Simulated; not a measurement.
Values are calculated unless marked as measured or tabulated.
Species: Ce29+. Configuration: [Ar] 3d10 4s0.75 4d0.25 (fractional occupations, a model configuration).

Code: a radial shooting solver on a logarithmic mesh with Libxc functionals. Model: scalar-relativistic Kohn-Sham, PBEsol, spin-unpolarised, spherical densities, finite nucleus; Fermi nuclear charge, rms radius 4.8771 fm.

Energy parts (hartree):
total: -8420.1430
kinetic: 8945.2731
electron-nucleus: -19247.4494
Hartree: 2053.0600
exchange-correlation: -171.0267

Orbitals (lengths in bohr, moments of r in powers of bohr; r(max) is where P^2 peaks; r(90%) holds 90 % of the orbital's charge):
orbital  occ.  eigenvalue (hartree)  <1/r>      <r^4>   r(max)  r(90%)
1s          2             -1516.957  63.32  1.776e-06  0.01575  0.0443
2s          2             -273.6583  14.63  0.0002903  0.08900   0.162
2p          6             -249.1494  13.85  0.0002118  0.07158   0.150
3s          2             -85.56932  5.398    0.01098   0.2524   0.401
3p          6             -77.74715  5.126    0.01120   0.2464   0.404
3d         10             -66.88069  4.878   0.008776   0.2014   0.382
4s       0.75             -39.95226  2.586     0.1710   0.5486   0.790
4d       0.25             -32.96713  2.318     0.2052   0.5573   0.834

The highest occupied level is 4d at -897.08 eV. Summed over all electrons, <r^2> = 1.837 bohr^2, which gives a Langevin (diamagnetic) susceptibility term of -1.45 x 10^-6 cm^3/mol.

The run behind this needed 0.12 s of wall time on one thread of Arm Neoverse N1. The host was shared with other jobs, which can slow a run.
